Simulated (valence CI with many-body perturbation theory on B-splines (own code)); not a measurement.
The numbers below are computed, except where a source is named.
Og84+: what each term of the Hamiltonian does

Method: configuration interaction combined with many-body perturbation theory (CI+MBPT): six valence electrons over a frozen Dirac-Fock core [Ar] 3d10, a basis of 9 s, 9 p, 8 d, 6 f, 3 g, 1 h functions for each j, with the one-electron correlation potential Σ1 (screened to all orders), the two-electron term Σ2, the three-electron term Σ3, Breit, model QED; selected single and double excitations, second order for the rest, scaled by the run's own slope (own B-spline code, finite nucleus).

No measured spectrum was set against this ion. As an estimate, large intervals hold to a few tenths of a per cent, small ones and those within an open d or f shell to about a per cent. Among the levels kept, up to 700 cm⁻¹ of a level comes from second order outside the variational space, and about a tenth of that is noise between levels of different J, which matters for small intervals. The start configuration was taken from a lighter ion of the sequence.

Each rung adds one term. CI alone is the Dirac-Coulomb CI over the frozen core; QED comes last and gives the full result, which names the levels. Energies are above (4s^2 4p1/2^2 4p3/2^2) J=2 on the same rung, in × 10³ cm⁻¹.

Levels are named by their leading jj configuration (3d3/2^4 stands for four electrons in 3d with j = 3/2), which in mixed levels can hold well under half, so a name can repeat and another be missing.

```
                         Level  CI alone     Σ1      Σ2     Σ3    Breit     QED    Full
    (4s^2 4p1/2^2 4p3/2^2) J=0    137.38   0.00   -1.25  -0.47    +2.84   +0.01  138.52
(4s^2 4p1/2^2 4p3/2 4d3/2) J=2    2639.2  -4.24   -3.20  +0.17    +1.04  -21.18  2611.8
(4s^2 4p1/2^2 4p3/2 4d3/2) J=0    2684.9  -4.23   -3.39  +0.20    +4.62  -21.16  2661.0
(4s^2 4p1/2^2 4p3/2 4d3/2) J=1    2704.7  -4.24   -4.49  +0.06    +1.59  -21.20  2676.5
(4s^2 4p1/2^2 4p3/2 4d3/2) J=3    2708.1  -4.23   -3.52  -0.11    -1.32  -21.18  2677.8
(4s^2 4p1/2^2 4p3/2 4d5/2) J=4    4435.5  -1.47   -3.30  +0.24   -25.99  -17.99  4387.0
(4s^2 4p1/2^2 4p3/2 4d5/2) J=2    4519.8  -1.46   -6.77  +0.06   -24.15  -18.04  4469.4
(4s^2 4p1/2^2 4p3/2 4d5/2) J=3    4675.4  -1.47  -11.79  -0.61   -25.25  -18.05  4618.3
(4s^2 4p1/2^2 4p3/2 4d5/2) J=1    4733.5  -1.46   -9.93  -0.94   -21.50  -18.03  4681.7
    (4s^2 4p1/2^2 4d3/2^2) J=2    5331.5  -8.47   -6.95  +0.19    +2.02  -42.33  5276.0
    (4s^2 4p1/2^2 4d3/2^2) J=0    5479.5  -8.45   -8.29  -0.27    +6.39  -42.30  5426.6
(4s^2 4p1/2^2 4d3/2 4d5/2) J=3    7174.2  -5.25   -9.02  -0.09   -25.41  -36.86  7097.6
(4s^2 4p1/2^2 4d3/2 4d5/2) J=4    7190.7  -4.78   -7.04  -0.23   -29.29  -34.44  7114.9
(4s^2 4p1/2^2 4d3/2 4d5/2) J=2    7243.5  -5.33  -10.68  -0.23   -24.25  -37.34  7165.7
(4s^2 4p1/2^2 4d3/2 4d5/2) J=1    7294.4  -5.69  -12.69  -0.13   -19.63  -39.19  7217.1
(4s^2 4p1/2^2 4p3/2 4f5/2) J=3    7390.1  -3.11  -10.69  -3.72   -33.14  -25.28  7314.2
(4s^2 4p1/2^2 4p3/2 4f5/2) J=2    7433.8  -2.99  -10.27  -3.99   -32.76  -24.76  7359.0
(4s^2 4p1/2^2 4p3/2 4f5/2) J=1    7452.6  -2.65   -9.36  -4.25   -31.19  -22.98  7382.2
(4s^2 4p1/2^2 4p3/2 4f5/2) J=4    7549.5  -3.45  -13.83  -4.41   -35.92  -27.42  7464.5
(4s^2 4p1/2^2 4p3/2 4f7/2) J=5    8004.7  -0.48   -7.42  -4.43   -53.61  -21.01  7917.8
(4s^2 4p1/2^2 4p3/2 4f7/2) J=3    8007.6  -0.50   -7.81  -4.45   -50.55  -21.10  7923.2
(4s^2 4p1/2^2 4p3/2 4f7/2) J=4    8025.3  -0.65   -7.34  -4.83   -51.01  -21.61  7939.9
(4s^2 4p1/2^2 4p3/2 4f7/2) J=2    8128.7  -0.53   -8.28  -5.34   -47.72  -21.27  8045.6
    (4s^2 4p1/2^2 4d5/2^2) J=4    9155.8  -2.89  -17.50  -0.71   -50.66  -35.83  9048.2
    (4s^2 4p1/2^2 4d5/2^2) J=2    9194.1  -2.90  -17.20  -0.59   -47.02  -35.95  9090.5
    (4s^2 4p1/2^2 4d5/2^2) J=0    9325.4  -2.89  -17.65  -0.84   -42.56  -36.03  9225.5
(4s^2 4p1/2^2 4d3/2 4f5/2) J=4    9954.9  -6.89   -8.25  -3.33   -35.84  -44.07  9856.5
(4s^2 4p1/2^2 4d3/2 4f5/2) J=2     10015  -6.89  -11.09  -3.65   -32.35  -44.11  9916.6
(4s^2 4p1/2^2 4d3/2 4f5/2) J=3     10134  -6.90  -14.62  -5.03   -33.57  -44.13   10030
(4s^2 4p1/2^2 4d3/2 4f5/2) J=1     10221  -6.87  -13.74  -5.55   -28.24  -44.09   10123
      (4s^2 4p1/2 4p3/2^3) J=1     10568  +8.97   +9.55  +0.11  -112.66   -0.47   10474
```

The middle columns are the shifts that each term adds.

Task: How does the ionisation energy move along the ladder, and which term matters most?

Result: CI alone 7486.0, + Σ1 7487.8, + Σ2 7489.1, + Σ3 7488.2, + Breit 7480.2, + QED 7477.9 eV. The largest step is Breit, -8.1 eV.

Cost: the run behind this took 11 min (wall time) on one thread of Intel Xeon at 2.3 GHz. The host was shared with other jobs.
